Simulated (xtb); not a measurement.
xtb input (GFN1-xTB):

```bash
xtb mol.xyz --gfn 1 --sp --chrg 1 --uhf 0
```
mol.xyz:
```
2

Sn    -0.00000000    -0.00000000    -0.57849087
Cl     0.00000000     0.00000000     1.70144373
```

End of the output:

```
         :::::::::::::::::::::::::::::::::::::::::::::::::::::
         ::                     SUMMARY                     ::
         :::::::::::::::::::::::::::::::::::::::::::::::::::::
         :: total energy              -6.297341867066 Eh    ::
         :: gradient norm              0.004006434866 Eh/a0 ::
         :: HOMO-LUMO gap              4.104217073132 eV    ::
         ::.................................................::
         :: SCC energy                -6.302039405820 Eh    ::
         :: -> electrostatic           0.133485863096 Eh    ::
         :: repulsion energy           0.005145788480 Eh    ::
         :: dispersion energy         -0.000448249727 Eh    ::
         :: halogen bond corr.         0.000000000000 Eh    ::
         :: add. restraining           0.000000000000 Eh    ::
         :: total charge               1.000000000000 e     ::
         :::::::::::::::::::::::::::::::::::::::::::::::::::::

           -------------------------------------------------
          |                Property Printout                |
           -------------------------------------------------

    * Orbital Energies and Occupations

         #    Occupation            Energy/Eh            Energy/eV
      -------------------------------------------------------------
         1        2.0000           -1.2275821             -33.4042
         2        2.0000           -1.1230599             -30.5600
         3        2.0000           -0.6856569             -18.6577
         4        2.0000           -0.6856569             -18.6577
         5        2.0000           -0.6851162             -18.6430 (HOMO)
         6                         -0.5342890             -14.5387 (LUMO)
         7                         -0.5342890             -14.5387
         8                         -0.4538769             -12.3506
         9                         -0.3750782             -10.2064
        10                         -0.3750782             -10.2064
        11                         -0.3208610              -8.7311
        12                         -0.3208610              -8.7311
        13                         -0.2676185              -7.2823
        14                         -0.2676185              -7.2823
        15                         -0.2534133              -6.8957
        16                         -0.2236504              -6.0858
       ...                                ...                  ...
        18                          0.1671540               4.5485
      -------------------------------------------------------------
                  HL-Gap            0.1508272 Eh            4.1042 eV
             Fermi-level           -0.6097026 Eh          -16.5909 eV
Note: The following floating-point exceptions are signalling: IEEE_DENORMAL
normal termination of xtb

  Mulliken/CM5 charges         n(s)   n(p)   n(d)
     1Sn    0.91631  0.92317   1.994  0.868  0.221
     2Cl    0.08369  0.07683   1.923  5.002 -0.009

Wiberg/Mayer (AO) data.
largest (>0.10) Wiberg bond orders for each atom

 ---------------------------------------------------------------------------
     #   Z sym  total        # sym  WBO       # sym  WBO       # sym  WBO
 ---------------------------------------------------------------------------
     1  50 Sn   1.721 --     2 Cl   1.721
     2  17 Cl   1.721 --     1 Sn   1.721
 ---------------------------------------------------------------------------

Topologies differ in total number of bonds
Writing topology from bond orders to xtbtopo.mol

 dipole moment from electron density (au)
     X       Y       Z
  -0.0000  -0.0000  -2.0277  total (Debye):    5.154

           -------------------------------------------------
          | TOTAL ENERGY               -6.297341867066 Eh   |
          | GRADIENT NORM               0.004006434866 Eh/α |
          | HOMO-LUMO GAP               4.104217073132 eV   |
           -------------------------------------------------

------------------------------------------------------------------------
------------------------------------------------------------------------
 total:
 SCF:
```
